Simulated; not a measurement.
## Ligand exchange: C3H9Ga + C2H9BN2 → C2H8GaN + C3H10BN

Species: C3H9Ga `C[CH2][GaH][CH3]`, singlet; C2H9BN2 `CN(C)BN`, singlet; C2H8GaN `C[CH2][GaH][NH2]`, singlet; C3H10BN `CBN(C)C`, singlet. The partners trade CH3 for NH2: Ga–CH3 and B–NH2 bonds give way to Ga–NH2 and B–CH3.

Shapes, held fixed at every level: PBE0-D4/def2-TZVP. Flexible molecules stand in one conformer, not always the lowest. Programs: an electronic-structure code. The zero-point and thermal change to 298 K, harmonic and unscaled (PBE0-D4/def2-TZVP), is +0.6 kJ/mol.

Task: Estimate ΔH(298 K) of this reaction.

Result: The highest level, CCSD(T)/def2-TZVPP, gives ΔH(298 K) = +19.0 kJ/mol; the levels span +17.6 to +31.5. The column of differences is taken from that level and isn't an error. No measured value is set beside it here. Relativity is left out for Ga. Outer-core shells of Ga are correlated in most correlated rows, in sets that cover them unevenly.

| level | kind | ΔH(298 K) (kJ/mol) | less CCSD(T)/def2-TZVPP |
| --- | --- | --- | --- |
| HF/def2-SVP | Hartree–Fock | +31.5 | +12.5 |
| wB97M-V/def2-TZVPP | range-separated hybrid | +24.6 | +5.6 |
| wB97X-V/def2-TZVPP | range-separated hybrid | +22.4 | +3.4 |
| B2PLYP/def2-TZVPP | double hybrid | +21.9 | +2.9 |
| MP2/def2-TZVPP | perturbation theory | +20.0 | +1.0 |
| CCSD(T)/def2-SVP | coupled cluster or CI | +17.6 | -1.4 |
| CCSD/def2-TZVPP | coupled cluster or CI | +20.5 | +1.5 |
| CCSD(T)/def2-TZVPP | coupled cluster or CI | +19.0 | 0.0 |

Cost: 24 timed runs behind this (inputs of 12 to 15 atoms) took 4.8 s to 3.6 min of wall time each (median 12 s), on 2 to 4 threads of Arm Neoverse V1 (where recorded), plus one NVIDIA H100 GPU for 2 of the runs. Some hosts and some GPUs were shared, so the times are rough. The program was a development build.
